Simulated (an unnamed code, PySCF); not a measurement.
C₂H₄O₂, charge +1, doublet, at a GFN2-xTB geometry (a state made from the parent by changing its charge; the spin is typed, not shown lowest). Base run: CASSCF(5,6)/6-31G (PySCF).

The PySCF input:
```python
from pyscf import gto, scf, mcscf
import numpy

mol = gto.Mole()
mol.atom = '''
    C    -1.319766   -0.344230    0.111752
    C     0.167568    0.076777   -0.039654
    O     1.015533   -0.615998    0.592310
    O     0.218260    1.028028   -0.766258
    H    -2.008857    0.289392   -0.456207
    H    -1.370942   -1.367201   -0.280520
    H    -1.540742   -0.241669    1.181152
    H     1.963382   -0.372050    0.514574
'''
mol.basis = '6-31g'
mol.charge = 1
mol.spin = 1
mol.verbose = 4
mol.build()

mf = scf.ROHF(mol)
mf.kernel()
mc = mcscf.CASSCF(mf, 6, 5)
mc.fix_spin_(ss=0.75)
mc.kernel()
occ = numpy.linalg.eigvalsh(mc.fcisolver.make_rdm1(mc.ci, mc.ncas, mc.nelecas))[::-1]
ss = mc.fcisolver.spin_square(mc.ci, mc.ncas, mc.nelecas)[0]
print('natural occupations', occ.round(4), ' <S^2>', round(ss, 4))
```

Programs used: unnamed code, PySCF; a row that names a program was run with it.

Variants of this job, named by their change:

```
change                                            ΔE vs base (kcal/mol)                 natural occupations  <S^2> of the state
------------------------------------------------  ---------------------  ----------------------------------  ------------------
base                                                              0.000       1.98 1.98 1.00 0.02 0.02 0.00                0.75
fix_spin_ = off                                                   0.000       1.98 1.98 1.00 0.02 0.02 0.00                0.75
code = unnamed                                                (withheld)                                   -                   -
active space = 5 electrons, 5 orbitals                             2.36            1.98 1.98 1.00 0.02 0.02                0.75
solver = newton                                                   0.000       1.98 1.98 1.00 0.02 0.02 0.00                0.75
active space = 7 electrons, 7 orbitals                           -11.36  1.98 1.98 1.98 1.00 0.02 0.02 0.02                0.75
correction = SC-NEVPT2                                       (withheld)       1.98 1.98 1.00 0.02 0.02 0.00                0.75
active space = 5 electrons, 7 orbitals                            -4.02  1.98 1.98 1.00 0.02 0.02 0.00 0.00                0.75
orbitals = fixed (CASCI); correction = SC-NEVPT2             (withheld)                          (withheld)                0.75
active space = 7 electrons, 6 orbitals                           -20.12       1.99 1.98 1.96 1.01 0.04 0.02                0.75
conv_tol = 1e-5                                                   0.000       1.98 1.98 1.00 0.02 0.02 0.00                0.75
```

Fill in the missing entries.


- code = unnamed, ΔE vs base (kcal/mol): -12.53
- correction = SC-NEVPT2, ΔE vs base (kcal/mol): -222.7
- orbitals = fixed (CASCI); correction = SC-NEVPT2, ΔE vs base (kcal/mol): -217.6
- orbitals = fixed (CASCI); correction = SC-NEVPT2, natural occupations: 2.00 2.00 1.00 0.00 0.00 0.00

Active orbitals are taken around the Fermi level unless the row says otherwise; CASSCF can end in different local minima, and two programs can end on different orbitals. State-averaged rows give the lowest state.

Open shells are given as the SCF converged; they aren't shown to be the lowest states, and a large step between rows can be another state.
